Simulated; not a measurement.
Harmonic frequencies (cm⁻¹) at PBE0-D4/def2-TZVP from the program: 33, 107, 165, 225, 263, 296, 381, 574, 614, 624, 825, 907, 937, 971, 1042, 1231, 1253, 1412, 1439, 1491, 1500, 3032, 3043, 3065, 3108, 3121, 3963.

Each molecule was computed in one conformer, which needn't be the lowest.

(1) Which molecule is it?
A. `C[CH2][Al]([OH])[F]`
B. `[CH3][Al]([CH3])[NH2]`
C. `C[O][Al]([CH3])[F]`
D. `[CH3][Al]([CH3])[N]=C=O`

## Answers

(1) A.

Wall-clock times of runs on species here: PBE0-D4/def2-TZVP vibrational analysis (4 runs), 1.7 to 2.7 min each. They ran on 4 threads of Arm Neoverse V1 or Arm Neoverse V2 (where recorded). Some shared hosts; development build.
